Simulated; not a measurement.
The numbers below are computed, except where a source is named.
Effect of the nuclear size on neutral moscovium, [Rn] 5f14 6d10 7s2 7p3. Code: a radial shooting solver on a logarithmic mesh with Libxc functionals. Model: Dirac Kohn-Sham, BLYP, spin-unpolarised, spherical densities, finite nucleus; open shells fill j = l - 1/2 first; Fermi nuclear charge, rms radius 6.1 fm. The rms radius is varied about that value; shifts are against it.

| rms radius (fm) | total energy shift (eV) | density at nucleus (e/bohr^3) | 1s1/2 shift (meV) | 2s1/2 shift (meV) | 6s1/2 shift (meV) | 6p1/2 shift (meV) | 7s1/2 shift (meV) | 7p1/2 shift (meV) | 7p3/2 shift (meV) |
|---|---|---|---|---|---|---|---|---|---|
| 5.3895 | -813 | 5.221e+07 | -284000 | -62900 | -338 | -52.4 | -45.3 | -1.88 | 2.83 |
| 5.4993 | -688 | 5.117e+07 | -240000 | -53300 | -286 | -44.4 | -38.3 | -1.60 | 2.40 |
| 6.1036 | 0 | 4.611e+07 | 0.000 | 0.000 | 0.000 | 0.000 | 0.000 | 0.000 | 0.000 |
| 6.4942 | 445 | 4.334e+07 | 156000 | 34400 | 185 | 28.9 | 24.7 | 1.04 | -1.56 |
| 7.2084 | 1260 | 3.904e+07 | 440000 | 97200 | 521 | 82.0 | 69.8 | 2.97 | -4.41 |

Slopes of the eigenvalues against <r^2> in GHz/fm^2, as finite differences over the two radii next to the reference (eigenvalue slopes, not the field-shift constants of lines): 1s1/2 8020000, 2s1/2 1780000, 6s1/2 9530, 6p1/2 1480, 7s1/2 1280, 7p1/2 53.5, 7p3/2 -80.1.

Run times: 5 timed runs behind this took 0.2 to 0.21 s of wall time each (median 0.2 s), on one thread (processor not recorded).
